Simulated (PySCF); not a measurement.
Au(pzH)F, C₃H₄AuFN₂ (singlet state).
Bonds: Au1–N2, Au1–F11, N2–C3, N2–N6, C3–C4, C4–C5, C5–N6. Hydrogens: H7 on C3; H8 on C4; H9 on C5; H10 on N6.

Computed by this run: PBE0-D3(BJ)/def2-SVP geometry optimisation, gas phase, def2 core potentials past Kr in PySCF 2.14.0; density fitting, grid level 1; the optimiser is geomeTRIC in internal coordinates, started from a GFN2-xTB structure with every atom displaced at random (about 0.03 Å).

Step 1: E = -12549.9921 eV
```
atom  x, y, z in Å  |  force x, y, z in eV/Å
Au1    -0.0478    0.0072   -2.6133   -0.194   0.171  -0.185
N2     -0.0243    0.0225   -0.6101   -0.264   0.376   0.280
C3     -0.7130    0.7250    0.2890   -1.696   1.845  -0.906
C4     -0.4421    0.4731    1.6552    0.668  -0.996  -3.208
C5      0.5216   -0.4816    1.4143    1.773  -1.776   2.538
N6      0.7726   -0.7534    0.1155   -0.657   0.691   1.446
H7     -1.3942    1.4718   -0.1062   -0.255   0.041  -0.102
H8     -0.9423    0.8487    2.5452    0.336  -0.029  -0.043
H9      1.0812   -1.0037    2.1862    0.196  -0.293  -0.045
H10     1.4066   -1.4229   -0.3026    0.011   0.032   0.040
F11    -0.1202    0.0277   -4.5422    0.080  -0.062   0.184
```

Step 2: E = -12550.4190 eV
```
atom  x, y, z in Å  |  force x, y, z in eV/Å
Au1    -0.0588    0.0162   -2.6086   -0.047   0.037  -0.164
N2     -0.0397    0.0379   -0.6012    0.302  -0.180   0.350
C3     -0.7433    0.7574    0.2650   -0.712   0.866  -0.131
C4     -0.4200    0.4502    1.6031    0.164  -0.455  -1.091
C5      0.5631   -0.5202    1.4644   -0.155   0.067   0.226
N6      0.7572   -0.7394    0.1449   -0.112   0.146   0.405
H7     -1.4383    1.5168   -0.1213    0.135  -0.363   0.159
H8     -0.9211    0.8250    2.4902    0.260   0.068   0.102
H9      1.1233   -1.0420    2.2327    0.119  -0.214  -0.050
H10     1.3820   -1.4021   -0.2981    0.010   0.049  -0.042
F11    -0.1063    0.0146   -4.5402    0.036  -0.021   0.237
```

**Question.** Estimate the geometry and energy of step 3. (The exact step hangs on the optimiser's Hessian estimate; all steps are aligned on step 2, rigid shifts and turns removed.)

**Answer.** E = -12550.4407 eV, largest force 0.787 eV/Å
```
atom  x, y, z in Å  |  force x, y, z in eV/Å
Au1    -0.0543    0.0241   -2.5817    0.012  -0.019   0.050
N2     -0.0368    0.0365   -0.5813   -0.025  -0.104  -0.738
C3     -0.7805    0.7651    0.2503    0.710  -0.225   0.181
C4     -0.4078    0.4576    1.5683   -0.486  -0.122   0.103
C5      0.5461   -0.5348    1.4575    0.374   0.040   0.559
N6      0.7650   -0.7450    0.1504   -0.633   0.464   0.067
H7     -1.4947    1.4900   -0.1327   -0.008  -0.058  -0.037
H8     -0.8484    0.8636    2.4744    0.109  -0.007   0.072
H9      1.1028   -1.0720    2.2244   -0.031  -0.001  -0.066
H10     1.3974   -1.3958   -0.2992   -0.035   0.039  -0.075
F11    -0.0907    0.0251   -4.4994    0.013  -0.006  -0.116
```

The energy changes by -0.0217 eV. The first-order estimate −F·Δx gives -0.1110 eV and the mean of the old and new forces, exact on a quadratic surface, -0.0219 eV. The step makes an angle of 65° with the force vector and moves no atom by more than 0.084 Å.

The cost below is that of the whole optimisation. Time: 62 s; peak memory 0.53 GiB. Hardware: one thread, Intel Xeon 6975P-C (x86_64), shared host with 192 logical CPUs at a one-minute load of 51.
